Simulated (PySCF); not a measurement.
C7H8P2.
SMILES with atom numbers: `[H]/[P:1]=[P:2]/[CH2:3][c:4]1[cH:5][cH:6][cH:7][cH:8][cH:9]1` (hydrogens: H10 on P1; H11, H12 on C3; H13 on C5; H14 on C6; H15 on C7; H16 on C8; H17 on C9)

The same species was optimised twice, with GFN2-xTB and with PBE0-D3(BJ)/def2-SVP (PySCF), and the same property calculations (PySCF, gas phase) were run on both structures.

```tsv
coordinate	GFN2-xTB	PBE0-D3(BJ)/def2-SVP	change
C4–C5 (Å)	1.390	1.401	+0.011
C4–C9 (Å)	1.390	1.400	+0.010
C8–C9 (Å)	1.383	1.393	+0.010
C5–C6 (Å)	1.382	1.392	+0.010
C6–C7 (Å)	1.385	1.395	+0.010
C7–C8 (Å)	1.384	1.394	+0.010
C3–C4 (Å)	1.496	1.504	+0.008
P2–C3 (Å)	1.882	1.878	-0.004
P1=P2 (Å)	2.023	2.026	+0.003
C5–C4–C9 (°)	119.0	118.6	-0.4
C4–C9–C8 (°)	120.5	120.8	+0.3
C3–C4–C9 (°)	120.7	121.0	+0.3
P2–C3–C4 (°)	108.7	108.5	-0.2
C3–C4–C5 (°)	120.2	120.4	+0.2
C4–C5–C6 (°)	120.6	120.7	+0.1
C7–C8–C9 (°)	120.2	120.1	-0.1
C5–C6–C7 (°)	120.1	120.2	+0.1
P1–P2–C3–C4 (°)	84	111	+27
P2–C3–C4–C5 (°)	-90	-88	+2
```

Rotational constants: A = 2505, B = 711.8, C = 612.6 MHz (GFN2-xTB) against A = 2913, B = 614.6, C = 548.6 MHz (PBE0-D3(BJ)/def2-SVP). Point groups within 0.08 Å: C1 and C1.

On the GFN2-xTB structure: HOMO (eV) -6.84 [PBE0/pcSseg-1]; LUMO (eV) -2.75 [PBE0/pcSseg-1]; dipole (D) 0.76 [PBE0/pcSseg-1]; GIAO shielding of P1 (ppm) -206.7 [PBE0/pcSseg-1]; GIAO shielding of P2 (ppm) -420.6 [PBE0/pcSseg-1]; GIAO shielding of C3 (ppm) 134.6 [PBE0/pcSseg-1]; GIAO shielding of C4 (ppm) 43.0 [PBE0/pcSseg-1]; GIAO shielding of C5/C9 (mean) (ppm) 52.7 [PBE0/pcSseg-1]; GIAO shielding of C6/C8 (mean) (ppm) 51.9 [PBE0/pcSseg-1]; GIAO shielding of C7 (ppm) 55.0 [PBE0/pcSseg-1].

Task: What do these properties become on the PBE0-D3(BJ)/def2-SVP structure?

Result: 
| property | level | on GFN2-xTB | on PBE0-D3(BJ)/def2-SVP | change |
| --- | --- | --- | --- | --- |
| HOMO (eV) | PBE0/pcSseg-1 | -6.84 | -6.97 | -0.13 |
| LUMO (eV) | PBE0/pcSseg-1 | -2.75 | -2.70 | +0.05 |
| dipole (D) | PBE0/pcSseg-1 | 0.76 | 0.88 | +0.12 |
| energy, GFN2-xTB geometry as zero (kcal/mol) | PBE0/pcSseg-1 | 0.0 | -1.6 | -1.6 |
| GIAO shielding of P1 (ppm) | PBE0/pcSseg-1 | -206.7 | -195.6 | +11.1 |
| GIAO shielding of P2 (ppm) | PBE0/pcSseg-1 | -420.6 | -402.0 | +18.6 |
| GIAO shielding of C3 (ppm) | PBE0/pcSseg-1 | 134.6 | 128.5 | -6.1 |
| GIAO shielding of C4 (ppm) | PBE0/pcSseg-1 | 43.0 | 43.8 | +0.8 |
| GIAO shielding of C5/C9 (mean) (ppm) | PBE0/pcSseg-1 | 52.7 | 48.9 | -3.8 |
| GIAO shielding of C6/C8 (mean) (ppm) | PBE0/pcSseg-1 | 51.9 | 49.7 | -2.2 |
| GIAO shielding of C7 (ppm) | PBE0/pcSseg-1 | 55.0 | 52.2 | -2.8 |

The heavy atoms differ by 0.258 Å rms after alignment. Among bonds between heavy atoms C4–C5, C4–C9, C5–C6, C6–C7, C7–C8 and C8–C9 change most and about equally (+0.010 to +0.011 Å). Changes are differences of the printed values. Neither structure is proved a minimum here.

Conformer computed: `[H]/[P:1]=[P:2]/[CH2:3][c:4]1[cH:5][cH:6][cH:7][cH:8][cH:9]1`: P1–P2–C3–C4 111°, P2–C3–C4–C5 -88°.

Wall time of the runs with 17 atoms in the input: PBE0/pcSseg-1 NMR shielding (2 runs), 41 to 46 s each; PBE0-D3(BJ)/def2-SVP geometry optimisation, 3.1 min. They ran on one thread of Arm Neoverse V1 (where recorded). This isn't a like-for-like benchmark. Some hosts were shared, so the times are rough.
